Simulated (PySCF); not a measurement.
Species: C₂H₅BF₂N₂.
Atom-mapped SMILES: `[N:1]#[C:2][C:3]([F:4])([F:5])[BH2-:6][NH3+:7]` (hydrogens: H8, H9 on B6; H10, H11, H12 on N7)
Bond orders are those of one Lewis drawing.

Computed by this run: PySCF 2.14.0, PBE0-D3(BJ)/def2-SVP geometry optimisation, gas phase; density fitting, grid level 1; the optimiser is geomeTRIC in internal coordinates, started from a GFN2-xTB structure with every atom displaced at random (about 0.01 Å).

Step 0: E = -11224.8776 eV
```
atom  x, y, z in Å  |  force x, y, z in eV/Å
N1      3.3261   -0.2386   -0.4731   -0.519  -0.026   0.153
C2      2.2209   -0.3785   -0.1490    0.815  -0.054  -0.312
C3      0.8135   -0.5139    0.2162   -0.415  -0.155   0.535
F4      0.7475   -0.4960    1.6106   -0.121   0.137  -0.589
F5      0.3818   -1.7905   -0.1168    0.107   0.514  -0.048
B6     -0.1495    0.6377   -0.4475    0.262  -1.150   0.935
N7     -1.5856    0.2037    0.1492    0.020   0.309  -0.090
H8     -0.1530    0.5289   -1.6249   -0.148  -0.011  -0.804
H9      0.1289    1.7097   -0.0197    0.092   0.650   0.202
H10    -2.3246    0.8304   -0.1736    0.002  -0.081   0.074
H11    -1.8072   -0.7502   -0.1400   -0.031  -0.065   0.049
H12    -1.5425    0.2336    1.1727   -0.064  -0.067  -0.105
```

Step 1: E = -11224.9094 eV
```
atom  x, y, z in Å  |  force x, y, z in eV/Å
N1      3.3786   -0.2176   -0.3293   -0.451  -0.093   0.006
C2      2.2513   -0.3865   -0.1178    0.407   0.131   0.069
C3      0.8146   -0.5152    0.1832   -0.009  -0.008  -0.520
F4      0.6590   -0.5701    1.5379    0.042  -0.025   0.402
F5      0.3825   -1.7385   -0.2790    0.086  -0.175   0.122
B6     -0.1382    0.6191   -0.4575   -0.101   0.083  -0.156
N7     -1.5641    0.2210    0.1918    0.037  -0.062   0.130
H8     -0.2306    0.4541   -1.6636    0.020   0.105   0.072
H9      0.1199    1.7560   -0.1086    0.046  -0.031   0.031
H10    -2.3239    0.8116   -0.1402   -0.030   0.030  -0.055
H11    -1.7819   -0.7559   -0.0243   -0.027   0.051  -0.041
H12    -1.5108    0.2984    1.2115   -0.020  -0.006  -0.061
```

Q: Estimate the geometry and energy of step 2. (The exact step hangs on the optimiser's Hessian estimate; all steps are aligned on step 1, rigid shifts and turns removed.)

A: E = -11224.9266 eV, largest force 0.225 eV/Å
```
atom  x, y, z in Å  |  force x, y, z in eV/Å
N1      3.3681   -0.2060   -0.3671    0.003  -0.024  -0.054
C2      2.2514   -0.3819   -0.1272    0.012   0.078   0.055
C3      0.8215   -0.5269    0.1911   -0.077  -0.091  -0.191
F4      0.6967   -0.5632    1.5584   -0.037   0.063   0.111
F5      0.4134   -1.7751   -0.2302    0.008   0.094   0.047
B6     -0.1412    0.6121   -0.4502   -0.005  -0.111  -0.002
N7     -1.5791    0.2252    0.1815    0.064  -0.045   0.025
H8     -0.2300    0.4731   -1.6564    0.026   0.045   0.002
H9      0.1330    1.7397   -0.0849    0.027  -0.025   0.035
H10    -2.3233    0.8354   -0.1547    0.009   0.008  -0.014
H11    -1.8139   -0.7414   -0.0579   -0.020   0.011  -0.019
H12    -1.5404    0.2852    1.2016   -0.010  -0.003   0.004
```

The energy changes by -0.0172 eV. The first-order estimate −F·Δx gives -0.0306 eV and the mean of the old and new forces, exact on a quadratic surface, -0.0178 eV. The step makes an angle of 75° with the force vector and moves no atom by more than 0.068 Å.

The cost below is that of the whole optimisation. On one thread, Intel Xeon 6975P-C (x86_64), shared host, this took 32 s of wall time and 0.52 GiB of memory at its peak.
